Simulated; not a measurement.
Input (PBE/def2-TZVPD):

Input:
```yaml
crystal:
  periodic: [false, false, false]
  atoms:
    - {symbol: Ge, position_ang: [0.00178174, -0.00229427, 0.34278814]}
    - {symbol: F, position_ang: [0.71184924, 1.29400621, -0.60448421]}
    - {symbol: F, position_ang: [-0.71818432, -1.28584881, -0.61431806]}
basis:
  gaussian:
    orbitals: def2-TZVPD
hamiltonian:
  xc: {name: PBE}
total_charge: -1
magnetization: {spin_polarized: true, initial_magnetization: 1}
```

Output:

```
WARN dft: RAYON_NUM_THREADS=1 ignored (pool sized by the plan → 1); use --threads N
Functional definition: PBE
integrals: 0.05 GiB planned
767 factors; their error is unknown
mean field: 0.45 GiB planned
mean field evaluation 1: about -61939.7503 eV, gradient 3.4e1 eV
mean field evaluation 2: about -61930.0470 eV, gradient 6.8e1 eV
mean field evaluation 4: about -61943.3720 eV, gradient 3.6e0 eV
mean field evaluation 8: about -61943.3993 eV, gradient 2.6e-2 eV
mean field evaluation 16: about -61943.3993 eV, gradient 7.9e-6 eV
mean field -61943.39934446 eV, -2276.3779391647 hartree, gradient 7.3e-6 eV, S^2 0.753653; 0 other end points of the search recorded, 0 dependent functions left out
reference -61943.39938044 eV, -2276.3779404871 hartree; 26, 25 occupied and 108, 109 virtual orbitals, 767 factors
Total energy: -61943.39938044 eV, -2276.3779404871 hartree
```
